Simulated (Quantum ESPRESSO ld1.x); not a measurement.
Values are calculated unless marked as measured or tabulated.
Question: The aim is the radium ion Ra2+ in [Rn]. This ld1.x (Quantum ESPRESSO 7.5) run was made with `OMP_NUM_THREADS=1 ld1.x < ld1.in > ld1.out`. Can the result be used? Name any fault.

```
 &input
    zed=88.0,
    iswitch=1,
    rel=0,
    lsd=1,
    dft='PW',
    config='[Rn]',
    verbosity='high',
    confg=1,
    prefix='ld1',
    max_out_wfc=37,
    file_charge='ld1.rho',
 /
```

Output (excerpt):

```
     Program LD1 v.7.5 starts

 %%%%%%%%%%%%%%%%%%%%%%%%%%%%%%%%%%%%%%%%%%%%%%%%%%%%%%%%%%%%%%%%%%%%%%%%%%%%%%
     Error in routine ld1_readin (5010):
     reading input namelist
 %%%%%%%%%%%%%%%%%%%%%%%%%%%%%%%%%%%%%%%%%%%%%%%%%%%%%%%%%%%%%%%%%%%%%%%%%%%%%%

     stopping ...
```

Answer: No (refused). The line at issue: confg=1. The program stops in ld1_readin with "reading input namelist": the namelist holds a keyword that &input does not know. The sound input gives -23088.1218 hartree.
